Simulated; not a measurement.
Rh3+, configuration [Ar] 3d10 4s2 4p5.5 4d6 5s0.5 (fractional occupations, a model configuration). Calculated with a radial shooting solver on a logarithmic mesh with Libxc functionals: Dirac Kohn-Sham, PBE, spin-unpolarised, spherical densities, point nucleus; open shells are shared between the two j in proportion to 2j + 1.

X-ray form factor f0, the Fourier transform of the density (f0(0) = 42):

sin(theta)/lambda (1/angstrom),f0 (electrons)
0.05,41.488
0.1,40.059
0.15,37.979
0.2,35.559
0.25,33.060
0.3,30.658
0.4,26.488
0.5,23.278
0.6,20.853
0.8,17.307
1,14.418
1.25,11.291
1.5,8.899
2,6.279

Time and hardware: the run behind this took 0.14 s of wall time on one thread of Arm Neoverse V2. The host was shared with other jobs, which can slow a run.
